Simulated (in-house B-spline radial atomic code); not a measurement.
## Binding energies in Pa³⁺

NIST's tabulated ground configuration is [Rn] 5f2; each binding energy is the energy of the ion with one electron taken from that subshell, relaxed, less that of the parent. Computed with an all-electron radial atomic-structure program (B-spline basis): Dirac-Hartree-Fock, average of configuration, Fermi nucleus of rms radius 5.69952 fm. Energies include first-order Breit, QED and recoil terms.

| subshell | X-ray name | binding energy (eV) | -ε (eV) | relaxation (eV) |
| --- | --- | --- | --- | --- |
| 1s | K | 112622 | 113433.7 | 102.9 |
| 2s | L1 | 21143.1 | 21301.9 | 61.4 |
| 2p1/2 | L2 | 20342.2 | 20506.4 | 67.1 |
| 2p3/2 | L3 | 16759.6 | 16876.7 | 61.3 |
| 3s | M1 | 5401.1 | 5456.2 | 34.4 |
| 3p3/2 | M3 | 4209.6 | 4253.2 | 32.8 |
| 3d3/2 | M4 | 3639.4 | 3683.3 | 36.4 |
| 3d5/2 | M5 | 3472.2 | 3512.7 | 35.4 |
| 4s | N1 | 1420.7 | 1441.2 | 15.5 |
| 4p1/2 | N2 | 1258.1 | 1278.3 | 15.6 |
| 4p3/2 | N3 | 1041 | 1057.1 | 13.9 |
| 4d3/2 | N4 | 780.6 | 795.9 | 14.2 |
| 4d5/2 | N5 | 740.6 | 754.8 | 13.7 |
| 5s | O1 | 341.5 | 348.4 | 5.8 |
| 5p1/2 | O2 | 276.9 | 283.3 | 5.5 |
| 5p3/2 | O3 | 227 | 232.1 | 4.8 |
| 5d3/2 | O4 | 129.3 | 133.4 | 4.1 |
| 5d5/2 | O5 | 121.8 | 125.6 | 3.8 |
| 6s | P1 | 76.21 | 77.47 | 1.05 |
| 6p1/2 | P2 | 55.44 | 56.49 | 0.91 |
| 6p3/2 | P3 | 46.58 | 47.27 | 0.65 |
| 5f | - | 28.19 | 29.53 | 1.47 |

Relaxation = -ε minus the binding energy without Breit, QED and recoil terms.

Emission lines follow as differences of binding energies, with λ = 12398.42 eV·Å / E:

```tsv
line	holes	energy (eV)	wavelength (Å)
K-L3	1s → 2p3/2	95862.9	0.12933
K-L2	1s → 2p1/2	92280.3	0.13436
K-M3	1s → 3p3/2	108412.9	0.11436
L3-M5	2p3/2 → 3d5/2	13287.4	0.9331
L2-M4	2p1/2 → 3d3/2	16702.8	0.7423
L1-M3	2s → 3p3/2	16933.5	0.73218
L3-M1	2p3/2 → 3s	11358.5	1.0916
L2-N4	2p1/2 → 4d3/2	19561.6	0.63381
```

Problem. What screening constant σ does Moseley's law, E = (3/4)·13.6057 eV·(Z - σ)², need for K-L3?

Solution. σ = -5.92.

Moseley's non-relativistic formula needs a falling, then negative, screening constant for heavy elements, because relativity binds the 1s electron more strongly than the formula allows.

Problem. What does it cost to remove two 6p3/2 electrons?

Solution. 104.7 eV, which is 11.53 eV more than the two single binding energies together.

Problem. What does it cost to remove both a 4p3/2 and a 5s electron?

Solution. 1409.2 eV, which is 26.73 eV more than the two single binding energies together.

Problem. What does it cost to remove both a 1s and a 3d3/2 electron?

Solution. 116400 eV, which is 141.3 eV more than the two single binding energies together.

Cost: 39 timed runs behind this needed 1.7 to 2.3 s of wall time each (median 1.8 s), on one thread (processor not recorded).
